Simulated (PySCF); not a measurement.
PySCF input file for CH4AlClOSe, SMILES C[O][Al]([Cl])[SeH], CAM-B3LYP/def2-TZVP. Coordinates come from a ωB97X-D3(BJ)/def2-SVP optimisation. The structure was generated by enumeration; whether it is a known compound was not checked. The values are those of a single conformer.

```python
import numpy as np
from pyscf import gto, scf, dft, lo
from pyscf.data import radii
from pyscf.prop.polarizability import rks as pol

mol = gto.M(
    atom='''
    Al    0.03777514    0.42415431   -0.00000000
    Cl    1.97552110    1.22438606    0.00000000
    O    -1.30090004    1.44074295   -0.00000000
    C    -1.59261115    2.81039902    0.00000000
    H    -2.18681055    3.07369459   -0.89194423
    H    -0.67870936    3.43221215    0.00000000
    H    -2.18681055    3.07369459    0.89194423
    Se   -0.30016215   -1.82994323    0.00000000
    H     1.14577519   -2.07843826    0.00000001
    ''',
    basis='def2-TZVP',
    charge=0,
    spin=0,
    symmetry=True,
    max_memory=1600,
    verbose=4,
)
mf = dft.RKS(mol, xc='cam-b3lyp').density_fit(auxbasis='def2-universal-jkfit')
mf.grids.level = 3
mf.conv_tol = 1e-10
mf.max_cycle = 100
mf.kernel()
mf.analyze()

# [left out here: the lines that compute and print the populations, bond orders and multipoles]
```

Output:

```
PySCF version 2.14.0

[INPUT] verbose = 4
[INPUT] num. atoms = 9
[INPUT] num. electrons = 82
[INPUT] charge = 0
[INPUT] spin (= nelec alpha-beta = 2S) = 0
[INPUT] symmetry True subgroup None
[INPUT] Mole.unit = angstrom
[INPUT] Symbol           X                Y                Z      unit          X                Y                Z       unit  Magmom
[INPUT]  1 Al     0.037775140000   0.424154310000   0.000000000000 AA    0.071384668917   0.801535480454   0.000000000000 Bohr   0.0
[INPUT]  2 Cl     1.975521100000   1.224386060000   0.000000000000 AA    3.733193832300   2.313754324135   0.000000000000 Bohr   0.0
[INPUT]  3 O     -1.300900040000   1.440742950000   0.000000000000 AA   -2.458344791036   2.722609591398   0.000000000000 Bohr   0.0
[INPUT]  4 C     -1.592611150000   2.810399020000   0.000000000000 AA   -3.009598896429   5.310884448546   0.000000000000 Bohr   0.0
[INPUT]  5 H     -2.186810550000   3.073694590000  -0.891944230000 AA   -4.132473025809   5.808440965657  -1.685530313086 Bohr   0.0
[INPUT]  6 H     -0.678709360000   3.432212150000   0.000000000000 AA   -1.282574808579   6.485940964905   0.000000000000 Bohr   0.0
[INPUT]  7 H     -2.186810550000   3.073694590000   0.891944230000 AA   -4.132473025809   5.808440965657   1.685530313086 Bohr   0.0
[INPUT]  8 Se    -0.300162150000  -1.829943230000   0.000000000000 AA   -0.567224256461  -3.458091528202   0.000000000000 Bohr   0.0
[INPUT]  9 H      1.145775190000  -2.078438260000   0.000000010000 AA    2.165201309421  -3.927679078218   0.000000018897 Bohr   0.0

nuclear repulsion = 461.70645938951
point group symmetry = Cs
symmetry origin: [-1.61318092e-09  4.60908970e-10  2.30454405e-10]
symmetry axis x: [1.00000000e+00 7.75795606e-11 1.06157851e-10]
symmetry axis y: [-7.75795606e-11  1.00000000e+00 -8.69350434e-11]
symmetry axis z: [-1.06157851e-10  8.69348830e-11  1.00000000e+00]
num. orbitals of irrep A' = 140
num. orbitals of irrep A" = 68
number of shells = 80
number of NR pGTOs = 353
number of NR cGTOs = 208
basis = def2-TZVP
ecp = {}


[settings echo left out]
init E= -3219.65847488805
HOMO (A") = -0.31004176043206  LUMO (A') = -0.0661314312315824  gap/eV = 6.63714
cycle= 1 E= -3220.1249695633  delta_E= -0.466  |g|= 0.833  |ddm|= 2.44
HOMO (A') = -0.224116111754171  LUMO (A') = 0.0087010258362676  gap/eV = 6.33528
cycle= 2 E= -3220.00880963538  delta_E= 0.116  |g|= 1.18  |ddm|= 1.03
HOMO (A") = -0.319863833985803  LUMO (A') = 0.00554059710925089  gap/eV = 8.85471
cycle= 3 E= -3220.24891936806  delta_E= -0.24  |g|= 0.118  |ddm|= 0.62
HOMO (A") = -0.321829620147625  LUMO (A') = 0.00920121794388102  gap/eV = 9.00781
cycle= 4 E= -3220.25129717382  delta_E= -0.00238  |g|= 0.0343  |ddm|= 0.0956
HOMO (A") = -0.323310558016011  LUMO (A') = 0.00777617048282642  gap/eV = 9.00933
cycle= 5 E= -3220.25152329395  delta_E= -0.000226  |g|= 0.00649  |ddm|= 0.0277
HOMO (A") = -0.322538323754555  LUMO (A') = 0.00844540594295564  gap/eV = 9.00653
cycle= 6 E= -3220.25153436214  delta_E= -1.11e-05  |g|= 0.00185  |ddm|= 0.00866
HOMO (A") = -0.322585256839192  LUMO (A') = 0.00830793824726246  gap/eV = 9.00406
cycle= 7 E= -3220.25153555328  delta_E= -1.19e-06  |g|= 0.000522  |ddm|= 0.00233
HOMO (A") = -0.322630836249369  LUMO (A') = 0.00832278045516532  gap/eV = 9.00571
cycle= 8 E= -3220.25153566165  delta_E= -1.08e-07  |g|= 0.000159  |ddm|= 0.000883
HOMO (A") = -0.322604196067683  LUMO (A') = 0.0083272934283621  gap/eV = 9.00510
cycle= 9 E= -3220.25153567159  delta_E= -9.94e-09  |g|= 4.95e-05  |ddm|= 0.000226
HOMO (A") = -0.322607887277981  LUMO (A') = 0.00832667362260797  gap/eV = 9.00519
cycle= 10 E= -3220.25153567281  delta_E= -1.22e-09  |g|= 1.38e-05  |ddm|= 8.88e-05
HOMO (A") = -0.322608361308067  LUMO (A') = 0.00832666642149492  gap/eV = 9.00520
cycle= 11 E= -3220.2515356729  delta_E= -8.64e-11  |g|= 5.1e-06  |ddm|= 2.15e-05
HOMO (A") = -0.32260856300714  LUMO (A') = 0.00832656293311891  gap/eV = 9.00520
Extra cycle  E= -3220.2515356729  delta_E= -5.46e-12  |g|= 5.54e-06  |ddm|= 7.44e-06
converged SCF energy = -3220.2515356729
**** SCF Summaries ****
Total Energy =                       -3220.251535672901809
Nuclear Repulsion Energy =             461.706459389510428
One-electron Energy =                -5395.200370166715402
Two-electron Energy =                 1713.242375104303619
Two-electron Coulomb Energy =         1863.057462429679845
DFT Exchange-Correlation Energy =     -149.815087325376197
HOMO-LUMO gap [eV] =                     9.005203459537707
Wave-function symmetry = A'
occupancy for each irrep:     A'   A"
                              31   10
**** MO energy ****
MO #1 (A' #1), energy= -453.960379109425 occ= 2
MO #2 (A' #2), energy= -101.58341814934 occ= 2
MO #3 (A' #3), energy= -58.1411338050902 occ= 2
MO #4 (A' #4), energy= -56.1398319186392 occ= 2
MO #5 (A' #5), energy= -52.1955079885821 occ= 2
MO #6 (A' #6), energy= -52.1942300966426 occ= 2
MO #7 (A" #1), energy= -52.1930451658058 occ= 2
[...]
pop of  0 Al 4dyz         0.00042
pop of  0 Al 4dz^2        0.00037
pop of  0 Al 4dxz         0.00059
pop of  0 Al 4dx2-y2      0.00334
pop of  0 Al 4f-3         0.00154
pop of  0 Al 4f-2         0.00028
pop of  0 Al 4f-1         0.00096
pop of  0 Al 4f+0         0.00146
pop of  0 Al 4f+1         0.00041
pop of  0 Al 4f+2         0.00037
pop of  0 Al 4f+3         0.00170
pop of  1 Cl 1s           1.99999
pop of  1 Cl 2s           1.99969
pop of  1 Cl 3s           1.82261
pop of  1 Cl 4s           0.00114
pop of  1 Cl 5s           0.00019
pop of  1 Cl 2px          1.99990
pop of  1 Cl 2py          1.99991
pop of  1 Cl 2pz          1.99991
pop of  1 Cl 3px          1.71661
pop of  1 Cl 3py          1.88234
pop of  1 Cl 3pz          1.89388
pop of  1 Cl 4px          0.00070
pop of  1 Cl 4py          0.00144
pop of  1 Cl 4pz          0.00081
pop of  1 Cl 5px          0.00052
pop of  1 Cl 5py          0.00016
pop of  1 Cl 5pz          0.00009
pop of  1 Cl 6px          0.00006
pop of  1 Cl 6py          0.00013
pop of  1 Cl 6pz          0.00010
pop of  1 Cl 3dxy         0.00575
pop of  1 Cl 3dyz         0.00064
pop of  1 Cl 3dz^2        0.00250
pop of  1 Cl 3dxz         0.00317
pop of  1 Cl 3dx2-y2      0.00564
pop of  1 Cl 4dxy         0.00051
pop of  1 Cl 4dyz         0.00009
pop of  1 Cl 4dz^2        0.00016
pop of  1 Cl 4dxz         0.00033
pop of  1 Cl 4dx2-y2      0.00043
pop of  1 Cl 4f-3         0.00052
pop of  1 Cl 4f-2         0.00010
pop of  1 Cl 4f-1         0.00005
pop of  1 Cl 4f+0         0.00010
pop of  1 Cl 4f+1         0.00023
pop of  1 Cl 4f+2         0.00009
pop of  1 Cl 4f+3         0.00027
pop of  2 O 1s            1.99995
pop of  2 O 2s            1.57685
pop of  2 O 3s            0.00208
pop of  2 O 4s            0.00056
pop of  2 O 5s            0.00007
pop of  2 O 2px           1.78665
pop of  2 O 2py           1.42465
pop of  2 O 2pz           1.81873
pop of  2 O 3px           0.00508
pop of  2 O 3py           0.00267
pop of  2 O 3pz           0.00603
pop of  2 O 4px           0.00102
pop of  2 O 4py           0.00035
pop of  2 O 4pz           0.00035
pop of  2 O 3dxy          0.00150
pop of  2 O 3dyz          0.00011
pop of  2 O 3dz^2         0.00128
pop of  2 O 3dxz          0.00133
pop of  2 O 3dx2-y2       0.00224
pop of  2 O 4dxy          0.00024
pop of  2 O 4dyz          0.00005
pop of  2 O 4dz^2         0.00016
pop of  2 O 4dxz          0.00023
pop of  2 O 4dx2-y2       0.00020
pop of  2 O 4f-3          0.00036
pop of  2 O 4f-2          0.00011
pop of  2 O 4f-1          0.00020
pop of  2 O 4f+0          0.00013
pop of  2 O 4f+1          0.00009
pop of  2 O 4f+2          0.00002
pop of  2 O 4f+3          0.00026
pop of  3 C 1s            1.99989
pop of  3 C 2s            1.00124
pop of  3 C 3s            0.00265
pop of  3 C 4s            0.00106
pop of  3 C 5s            0.00010
pop of  3 C 2px           1.12200
pop of  3 C 2py           0.79288
pop of  3 C 2pz           1.14289
pop of  3 C 3px           0.00307
pop of  3 C 3py           0.00601
pop of  3 C 3pz           0.00297
pop of  3 C 4px           0.00044
pop of  3 C 4py           0.00066
pop of  3 C 4pz           0.00016
pop of  3 C 3dxy          0.00298
pop of  3 C 3dyz          0.00253
pop of  3 C 3dz^2         0.00171
pop of  3 C 3dxz          0.00144
pop of  3 C 3dx2-y2       0.00219
pop of  3 C 4dxy          0.00011
pop of  3 C 4dyz          0.00000
pop of  3 C 4dz^2         0.00018
pop of  3 C 4dxz          0.00016
pop of  3 C 4dx2-y2       0.00014
pop of  3 C 4f-3          0.00060
pop of  3 C 4f-2          0.00010
pop of  3 C 4f-1          0.00021
pop of  3 C 4f+0          0.00001
pop of  3 C 4f+1          0.00112
pop of  3 C 4f+2          0.00000
pop of  3 C 4f+3          0.00016
pop of  4 H 1s            0.88181
pop of  4 H 2s            0.00409
pop of  4 H 3s            0.00251
pop of  4 H 2px           0.00032
pop of  4 H 2py           0.00015
pop of  4 H 2pz           0.00063
pop of  5 H 1s            0.89375
pop of  5 H 2s            0.00403
pop of  5 H 3s            0.00243
pop of  5 H 2px           0.00074
pop of  5 H 2py           0.00039
pop of  5 H 2pz           0.00007
pop of  6 H 1s            0.88181
pop of  6 H 2s            0.00409
pop of  6 H 3s            0.00251
pop of  6 H 2px           0.00032
pop of  6 H 2py           0.00015
pop of  6 H 2pz           0.00063
pop of  7 Se 1s           1.99997
pop of  7 Se 2s           1.99962
pop of  7 Se 3s           1.99869
pop of  7 Se 4s           1.71164
pop of  7 Se 5s           0.00155
pop of  7 Se 6s           0.00159
pop of  7 Se 2px          1.99998
pop of  7 Se 2py          1.99998
pop of  7 Se 2pz          1.99999
pop of  7 Se 3px          1.99975
pop of  7 Se 3py          1.99977
pop of  7 Se 3pz          1.99981
pop of  7 Se 4px          1.20690
pop of  7 Se 4py          1.43969
pop of  7 Se 4pz          1.84459
pop of  7 Se 5px          0.00736
pop of  7 Se 5py          0.00502
pop of  7 Se 5pz          0.00082
pop of  7 Se 6px          0.00049
pop of  7 Se 6py          0.00055
pop of  7 Se 6pz          0.00022
pop of  7 Se 3dxy         1.99981
pop of  7 Se 3dyz         1.99986
pop of  7 Se 3dz^2        1.99985
pop of  7 Se 3dxz         1.99986
pop of  7 Se 3dx2-y2      1.99976
pop of  7 Se 4dxy         0.00302
pop of  7 Se 4dyz         0.00383
pop of  7 Se 4dz^2        0.00572
pop of  7 Se 4dxz         0.00231
pop of  7 Se 4dx2-y2      0.01099
pop of  7 Se 5dxy         0.00084
pop of  7 Se 5dyz         0.00044
pop of  7 Se 5dz^2        0.00029
pop of  7 Se 5dxz         0.00028
pop of  7 Se 5dx2-y2      0.00036
pop of  7 Se 6dxy         0.00003
pop of  7 Se 6dyz         0.00001
pop of  7 Se 6dz^2        0.00006
pop of  7 Se 6dxz         0.00001
pop of  7 Se 6dx2-y2      0.00003
pop of  7 Se 4f-3         0.00055
pop of  7 Se 4f-2         0.00002
pop of  7 Se 4f-1         0.00051
pop of  7 Se 4f+0         0.00059
pop of  7 Se 4f+1         0.00055
pop of  7 Se 4f+2         0.00006
pop of  7 Se 4f+3         0.00007
pop of  8 H 1s            0.90635
pop of  8 H 2s            0.00568
pop of  8 H 3s            0.00085
pop of  8 H 2px           0.00367
pop of  8 H 2py           0.00047
pop of  8 H 2pz           0.00072
 [note: PySCF takes these on meta-Lowdin orbitals]
 ** Mulliken atomic charges  **
charge of    0Al =      0.90976
charge of    1Cl =     -0.34075
charge of    2O =     -0.63355
charge of    3C =     -0.08965
charge of    4H =      0.11051
charge of    5H =      0.09859
charge of    6H =      0.11051
charge of    7Se =     -0.24767
charge of    8H =      0.08227
Dipole moment(X, Y, Z, Debye): -0.35295,  0.77095,  0.00000
Mulliken charges [ 0.4985 -0.2443 -0.327  -0.1814  0.1178  0.1152  0.1178 -0.2246  0.1281] spin [0. 0. 0. 0. 0. 0. 0. 0. 0.]
lowdin charges [-0.6141  0.2954  0.0741 -0.3554  0.108   0.1069  0.108   0.2019  0.0751] spin [0. 0. 0. 0. 0. 0. 0. 0. 0.]
meta_lowdin charges [ 0.9098 -0.3407 -0.6336 -0.0897  0.1105  0.0986  0.1105 -0.2477  0.0823] spin [0. 0. 0. 0. 0. 0. 0. 0. 0.]
IAO charges [ 1.0084 -0.3691 -0.6733 -0.1694  0.1379  0.1237  0.1379 -0.2657  0.0697] spin [0. 0. 0. 0. 0. 0. 0. 0. 0.]
bond order Al1-Cl2: Mayer 1.196, Wiberg (Lowdin) 1.989
bond order Al1-O3: Mayer 1.256, Wiberg (Lowdin) 1.602
bond order Al1-C4: Mayer 0.039, Wiberg (Lowdin) 0.198
bond order O3-C4: Mayer 0.928, Wiberg (Lowdin) 1.530
bond order C4-H5: Mayer 0.973, Wiberg (Lowdin) 0.941
bond order C4-H6: Mayer 0.969, Wiberg (Lowdin) 0.933
bond order C4-H7: Mayer 0.973, Wiberg (Lowdin) 0.941
bond order Al1-Se8: Mayer 1.263, Wiberg (Lowdin) 1.806
bond order Al1-H9: Mayer 0.020, Wiberg (Lowdin) 0.127
bond order Se8-H9: Mayer 0.945, Wiberg (Lowdin) 0.964
dipole / D [-0.3529  0.7709  0.    ] traceless quadrupole (Buckingham) / D A [[-4.0691 -7.4235  0.    ]
 [-7.4235  3.3019 -0.    ]
 [ 0.     -0.      0.7672]]
ESP charges [ 0.5637 -0.2451 -0.3021 -0.0487  0.0602  0.0594  0.0602 -0.2717  0.1239]
Isotropic polarizability 76.1026346869
Polarizability anisotropy 27.8742508459
```

Self-consistency was reached.
